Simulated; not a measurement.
System: InHClF, charge 0, singlet. InHClF (SMILES [F][InH][Cl]).
B3LYP-D3(BJ)/def2-TZVP minimum from the program:
```xyz
4

In    -0.0974    -0.4143     0.2089
H     -1.0403    -1.7919     0.4945
F      1.5974    -0.1233     1.1361
Cl    -0.5038     1.3650    -1.2326
```

Property: atomisation energy (electronic, to ground-state atoms), in kJ/mol. Radicals and triplets start from unrestricted determinants; spin-orbit coupling is neglected. Correlated methods leave the cores frozen (noble-gas shells, and filled d and f shells in the p block). Past Kr the def2 sets carry scalar-relativistic core potentials. CBS(X,Y): correlation extrapolated as X^-3, Hartree-Fock from the larger set. A bracket is a step between two methods taken in the basis named. Where a partner has so few electrons that a lower coupled-cluster level is exact, that level stands in. Spin-orbit terms, left out, reach several kcal/mol for Br and I, and more for heavier atoms.

CCSD(T)/CBS(def2-TZVPP,def2-QZVPP) + [CCSDT(Q) - CCSD(T)]/def2-TZVPP gives 1037.9 kJ/mol.

### Question
How far off this value is PBE/def2-TZVPD, in which direction, and how far these levels: r2SCAN/def2-TZVPD, B3LYP/def2-TZVPD, PBE0/def2-TZVPD, wB97M-V/def2-TZVPD, B2PLYP/def2-TZVPD, CCSD(T)/CBS(def2-TZVPP,def2-QZVPP)?

### Answer
PBE gives 1008.6 kJ/mol, 29.3 kJ/mol below it. Differences of the others: r2SCAN/def2-TZVPD -25.0; B3LYP/def2-TZVPD -71.0; PBE0/def2-TZVPD -56.4; wB97M-V/def2-TZVPD -26.9; B2PLYP/def2-TZVPD -48.3; CCSD(T)/CBS(def2-TZVPP,def2-QZVPP) -0.4 kJ/mol.
